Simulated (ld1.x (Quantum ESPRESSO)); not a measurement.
Scattering properties, PAW potential for californium

californium, PAW, made with ld1.x (Quantum ESPRESSO) 7.5 (PBEsol, scalar-relativistic). Core [Xe] 4f14 5d10 5f9, reference 6s2 6p6 6d1 7s1.5 7p0.5. Waves: 6s (bound): rcut 2.20, rcutus 2.35 bohr; 7s (bound): rcut 2.20, rcutus 2.35 bohr; 6p (bound): rcut 2.10, rcutus 2.80 bohr; 7p (bound): rcut 2.10, rcutus 2.80 bohr; 6d (bound): rcut 2.60, rcutus 3.05 bohr; 6d channel at 3.25 Ry: rcut 2.60, rcutus 3.05 bohr. Local part: all-electron potential smoothed inside 2.00 bohr (lloc = -1). Core correction: a·sin(br)/r model core, default radius (core density twice the valence density). Augmentation charge: BESSEL, radius 2.00 bohr.

The phase is arctan(r·u′/u) with u = r·R(r), unwrapped; energies in Ry, scanned from -6 to 5 Ry. A pole is an energy at which the radial function vanishes at the test radius. The pseudo phase is shifted by a multiple of π to meet the all-electron one at the reference energy, and phase errors are pseudo minus all-electron; the curves can meet again beyond the range given. Levels narrower than the energy grid can be missing from the lists of poles. n/a: not evaluated, since a narrow level or a reset projector energy made the automatic matching unsafe.

| channel | radius (bohr) | reference energy (Ry) | poles, all-electron | poles, pseudo | unbroken range about the reference energy with phases within 0.05 rad | phase error 1 Ry above the reference energy (rad) |
| --- | --- | --- | --- | --- | --- | --- |
| s | 3.31 | -0.39 | 1.09 | 1.09 | n/a | n/a |
| p | 3.31 | -0.11 | -1.99, 2.61 | -3.46, -1.99, 2.20 | -3.3 to 0.5 | -0.052 |
| d | 3.31 | -0.18 | 0.39, 4.90 | 0.39, 4.79 | the whole range | -0.004 |

The ghost test of this file was not conclusive. Its overlap operator is not positive definite in a basis up to 400 Ry (lowest eigenvalue p -0.21), so the file is unfit for use: the generalised eigenproblem breaks down once the basis is large enough, and its test numbers describe a broken file.

Phases in the d channel:

```csv
E (Ry),all-electron,pseudo
-6.00,1.445,1.445
-5.48,1.439,1.439
-4.96,1.432,1.432
-4.44,1.424,1.423
-3.92,1.414,1.413
-3.40,1.401,1.401
-2.88,1.385,1.384
-2.36,1.362,1.361
-1.84,1.329,1.327
-1.32,1.268,1.267
-0.80,1.112,1.110
-0.28,-0.164,-0.165
0.24,-1.496,-1.498
0.76,-1.687,-1.690
1.28,-1.826,-1.833
1.80,-2.091,-2.107
2.32,-3.221,-3.259
2.84,-4.285,-4.287
3.36,-4.521,-4.521
3.88,-4.617,-4.619
4.40,-4.673,-4.677
4.92,-4.714,-4.723
```

Time and hardware: the calculation behind this took 7.8 s of wall time on one thread (processor not recorded).
